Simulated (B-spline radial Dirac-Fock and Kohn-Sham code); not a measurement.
**Scattering functions of U⁵⁴⁺**

System: U⁵⁴⁺, [Kr] 4d2.

Input of the calculation (task.json; shells as n, l, electrons):

```json
{"items": [{
  "Z": 92,
  "q": 54,
  "cfg": [[1, 0, 2], [2, 0, 2], [2, 1, 6], [3, 0, 2], [3, 1, 6], [3, 2, 10], [4, 0, 2], [4, 1, 6], [4, 2, 2]],
  "A": 238,
  "rrms": 5.8571,
  "do": ["scatter"],
  "s": [0.0, 0.06, 0.08, 0.1, 0.13, 0.16, 0.2, 0.25, 0.31, 0.4, 0.5, 0.63, 0.79, 0.99, 1.25, 1.57, 1.98, 2.49, 3.14, 3.95, 4.97, 6.25, 7.87],
  "pz": [0, 0.1, 0.2, 0.3, 0.4, 0.5, 0.6, 0.8, 1.0, 1.2, 1.4, 1.6, 1.8, 2.0, 2.5, 3.0, 4.0, 5.0, 7.0, 10.0, 15.0, 20.0, 30.0, 40.0, 60.0, 100.0],
  "hv_scatter": [1000, 2000, 10000, 17479.3, 30000, 50000, 100000, 1000000]
}]}
```

Run with: `python xray_run.py task.json out`

Level of theory: configuration-average Dirac-Fock orbitals; a radial finite-basis atomic code. f₀ is the Fourier transform of the spherical electron density, S the Waller-Hartree incoherent function, and s = sin θ/λ. The electron scattering factor follows from the Mott-Bethe formula f_e = 0.023934 Å⁻¹·(Z − f₀)/s².

```
s (Å⁻¹)      f₀       S  f_e (Å)
      0  38.000   0.000        –
   0.06  37.961   0.037  359.272
   0.08  37.930   0.066  202.205
    0.1  37.891   0.102  129.505
   0.13  37.816   0.173   76.737
   0.16  37.721   0.261   50.746
    0.2  37.566   0.404   32.570
   0.25  37.326   0.626   20.937
   0.31  36.972   0.949   13.705
    0.4  36.316   1.538    8.330
    0.5  35.427   2.317    5.416
   0.63  34.058   3.475    3.494
   0.79  32.128   5.033    2.296
   0.99  29.502   7.044    1.526
   1.25  26.055   9.574    1.010
   1.57  22.213  12.413    0.678
   1.98  18.329  15.549    0.450
   2.49  14.922  18.667    0.298
   3.14  11.798  21.710    0.195
   3.95   8.792  24.737    0.128
   4.97   6.352  27.745    0.083
   6.25   4.964  30.464    0.053
   7.87   4.057  32.726    0.034
```

f₀ starts at the number of electrons, 38, and has fallen to half at s ≈ 1.91 Å⁻¹. The sum of ⟨r²⟩ over the electrons is 1.486 bohr². For an ion f_e diverges as s goes to zero, because of the net charge.
